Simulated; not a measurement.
Cr octamethylporphyrin (C28H28CrN4), relaxed as a quintet with UKS r2SCAN-D4/def2-SVP, starting from the force-field geometry. Force threshold 0.03 eV/Å.

Single mean-field runs in def2-SVP are fitted with def2-universal-jkfit.

Start:

```xyz
61

C    -1.103   -0.004    5.572
C    -0.759   -0.484    4.228
C    -0.436   -1.817    3.878
C    -0.402   -2.972    4.842
C    -0.155   -1.867    2.494
C     0.210   -3.009    1.769
C     0.479   -3.063    0.382
N     0.456   -1.969   -0.494
C     0.779   -2.442   -1.773
C     0.900   -1.638   -2.945
C     0.647   -0.296   -3.049
N     0.287    0.557   -1.980
C     0.161    1.871   -2.490
C    -0.222    3.006   -1.762
C    -0.481    3.076   -0.397
N    -0.469    1.954    0.486
C    -0.816    2.452    1.796
C    -0.902    1.671    2.944
C    -0.678    0.276    3.048
N    -0.278   -0.566    1.976
C    -1.029    3.814    1.671
C    -1.411    4.732    2.814
C    -0.853    4.221    0.329
C    -0.993    5.584   -0.189
C     0.431    1.819   -3.863
C     0.395    2.986   -4.834
C     0.744    0.490   -4.201
C     1.096    0.004   -5.569
C     1.041   -3.811   -1.672
C     1.436   -4.738   -2.793
C     0.843   -4.210   -0.359
C     0.982   -5.586    0.202
H    -0.656   -0.641    6.359
H    -0.715    1.033    5.737
H    -2.218   -0.010    5.691
H    -0.738   -3.925    4.328
H     0.627   -3.131    5.187
H    -1.069   -2.788    5.697
H     0.279   -3.943    2.303
H     1.164   -2.195   -3.849
H    -0.267    3.944   -2.304
H    -1.153    2.167    3.853
H    -1.949    5.635    2.431
H    -2.115    4.221    3.508
H    -0.510    5.047    3.336
H    -0.838    6.347    0.609
H    -0.222    5.789   -0.995
H    -2.009    5.710   -0.639
H     0.205    2.647   -5.848
H     1.391    3.473   -4.817
H    -0.380    3.705   -4.548
H     1.851   -0.807   -5.520
H     0.179   -0.380   -6.083
H     1.560    0.819   -6.197
H     2.522   -4.676   -2.971
H     0.908   -4.435   -3.746
H     1.140   -5.784   -2.595
H    -0.002   -6.086    0.239
H     1.692   -6.208   -0.420
H     1.411   -5.568    1.206
Cr    0.012   -0.001   -0.012
```

```json
{"step": "1", "energy (eV)": "-63829.7158", "largest force component (eV/Å)": "3.513", "SCF passes": "53"}
{"step": "2", "energy (eV)": "-63830.8074", "largest force component (eV/Å)": "1.806", "SCF passes": "37"}
{"step": "3", "energy (eV)": "-63830.9390", "largest force component (eV/Å)": "0.334", "SCF passes": "35"}
{"step": "4", "energy (eV)": "-63831.0481", "largest force component (eV/Å)": "0.083", "SCF passes": "31"}
{"step": "5 (rejected)", "energy (eV)": "-63830.9610", "largest force component (eV/Å)": "0.591", "SCF passes": "30"}
{"step": "6", "energy (eV)": "-63831.0741", "largest force component (eV/Å)": "0.021", "SCF passes": "23"}
{"step": "7", "energy (eV)": "-63831.0829", "largest force component (eV/Å)": "0.161", "SCF passes": "23"}
{"step": "8", "energy (eV)": "-63831.0926", "largest force component (eV/Å)": "0.075", "SCF passes": "24"}
{"step": "9", "energy (eV)": "-63831.0986", "largest force component (eV/Å)": "0.005", "SCF passes": "23"}
{"step": "10", "energy (eV)": "-63831.0990", "largest force component (eV/Å)": "0.083", "SCF passes": "23"}
{"step": "11", "energy (eV)": "-63831.1005", "largest force component (eV/Å)": "0.062", "SCF passes": "24"}
{"step": "12", "energy (eV)": "-63831.1012", "largest force component (eV/Å)": "0.001", "SCF passes": "19"}
```

Force components are those of the run's own axes.

End:

```xyz
61

C    -1.093    0.066    5.544
C    -0.730   -0.506    4.214
C    -0.424   -1.809    3.886
C    -0.371   -3.011    4.767
C    -0.147   -1.818    2.461
C     0.203   -2.954    1.730
C     0.477   -3.004    0.363
N     0.448   -1.924   -0.486
C     0.779   -2.405   -1.730
C     0.870   -1.632   -2.888
C     0.641   -0.259   -2.984
N     0.283    0.555   -1.937
C     0.156    1.819   -2.459
C    -0.201    2.954   -1.730
C    -0.484    3.002   -0.365
N    -0.452    1.923    0.485
C    -0.789    2.403    1.728
C    -0.872    1.631    2.887
C    -0.634    0.260    2.985
N    -0.279   -0.554    1.937
C    -1.046    3.830    1.669
C    -1.438    4.670    2.838
C    -0.855    4.206    0.357
C    -0.986    5.558   -0.261
C     0.445    1.812   -3.882
C     0.403    3.017   -4.761
C     0.748    0.509   -4.211
C     1.120   -0.061   -5.538
C     1.026   -3.834   -1.673
C     1.407   -4.676   -2.844
C     0.836   -4.210   -0.361
C     0.959   -5.563    0.255
H    -1.104   -0.706    6.326
H    -0.380    0.847    5.858
H    -2.092    0.534    5.525
H    -1.084   -3.787    4.439
H     0.630   -3.474    4.762
H    -0.613   -2.759    5.809
H     0.267   -3.895    2.282
H     1.147   -2.152   -3.808
H    -0.264    3.895   -2.281
H    -1.150    2.151    3.807
H    -1.576    5.723    2.551
H    -2.382    4.322    3.289
H    -0.673    4.641    3.633
H    -1.283    6.314    0.480
H    -0.037    5.892   -0.713
H    -1.743    5.565   -1.063
H     0.663    2.768   -5.800
H     1.108    3.794   -4.419
H    -0.600    3.477   -4.772
H     2.120   -0.526   -5.515
H     0.411   -0.844   -5.857
H     1.133    0.711   -6.320
H     2.349   -4.331   -3.302
H     0.637   -4.645   -3.634
H     1.544   -5.728   -2.558
H     0.011   -5.885    0.720
H     1.236   -6.322   -0.490
H     1.726   -5.581    1.048
Cr    0.000    0.000    0.000
```

By distances, no bond broke or formed. The bond that changes most is N16–C17, from 1.44 to 1.37 Å (atoms count from 1).

The force fell under the threshold at step 6, but the optimiser went on and released 0.027 eV more. No frequencies were taken in this run, so the end may be a saddle point.

It took 2.1 min on 2 threads of AMD EPYC 7R13 on a shared host and a share (18 GiB) of an NVIDIA H100 80GB HBM3, peak host memory 1.3 GiB.
